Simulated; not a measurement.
Someone meant to run HF/STO-3G on C₆H₁₈Si₂, charge -1, doublet, geometry from GFN2-xTB (a state made from the parent by changing its charge; the spin is typed, not shown lowest) (a gas-phase anion, which may not be bound at this level).

Input for the program:
Input:
```yaml
crystal:
  periodic: [false, false, false]
  atoms:
    - {symbol: C, position_ang: [-1.79159512, -0.93833522, -1.43386400]}
    - {symbol: Si, position_ang: [-1.06917934, -0.43040656, 0.29206537]}
    - {symbol: C, position_ang: [-2.05352088, 1.17845297, 0.74075825]}
    - {symbol: C, position_ang: [-2.19415968, -1.69311633, 1.38783223]}
    - {symbol: Si, position_ang: [1.06917934, 0.43040656, -0.29206537]}
    - {symbol: C, position_ang: [1.79159512, 0.93833522, 1.43386400]}
    - {symbol: C, position_ang: [2.19415968, 1.69311633, -1.38783223]}
    - {symbol: C, position_ang: [2.05352088, -1.17845297, -0.74075825]}
    - {symbol: H, position_ang: [-1.34065649, -1.86662374, -1.77694072]}
    - {symbol: H, position_ang: [-1.58347434, -0.18401365, -2.18775524]}
    - {symbol: H, position_ang: [-2.86840908, -1.09220699, -1.40919480]}
    - {symbol: H, position_ang: [-3.13103171, 1.02806535, 0.72642940]}
    - {symbol: H, position_ang: [-1.78877979, 1.52137041, 1.73833907]}
    - {symbol: H, position_ang: [-1.82434390, 1.98784441, 0.05298029]}
    - {symbol: H, position_ang: [-3.26341194, -1.60467754, 1.18361219]}
    - {symbol: H, position_ang: [-1.91785052, -2.73175231, 1.20052682]}
    - {symbol: H, position_ang: [-2.05747268, -1.51800319, 2.45594903]}
    - {symbol: H, position_ang: [2.86840908, 1.09220699, 1.40919480]}
    - {symbol: H, position_ang: [1.34065649, 1.86662374, 1.77694072]}
    - {symbol: H, position_ang: [1.58347434, 0.18401365, 2.18775524]}
    - {symbol: H, position_ang: [2.05747268, 1.51800319, -2.45594903]}
    - {symbol: H, position_ang: [1.91785052, 2.73175231, -1.20052682]}
    - {symbol: H, position_ang: [3.26341194, 1.60467754, -1.18361219]}
    - {symbol: H, position_ang: [1.78877979, -1.52137041, -1.73833907]}
    - {symbol: H, position_ang: [1.82434390, -1.98784441, -0.05298029]}
    - {symbol: H, position_ang: [3.13103171, -1.02806535, -0.72642940]}
basis:
  gaussian:
    orbitals: STO-3G
hamiltonian:
  xc: hf
total_charge: -1
magnetization: {spin_polarized: true, initial_magnetization: 1}
accuracy: tight
```

What the program printed (banner, timings and long lists left out):

```
Error: YAML parse error: error: line 37 column 1: unknown variant `tight`, expected one of low, medium, high
  --> <input>:37:1
   |
35 | total_charge: -1
36 | magnetization: {spin_polarized: true, initial_magnetization: 1}
37 | accuracy: tight
   | ^ unknown variant `tight`, expected one of low, medium, high
```

Q: Diagnose this run.

A: accuracy has a value that isn't offered. The program stops before any SCF cycle: `Error: YAML parse error: error: line 37 column 1: unknown variant 'tight', expected one of low, medium, high`. Mend: low, medium or high.
```diff
 magnetization: {spin_polarized: true, initial_magnetization: 1}
-accuracy: tight
```
The mended run converges to -806.00663 Eh.
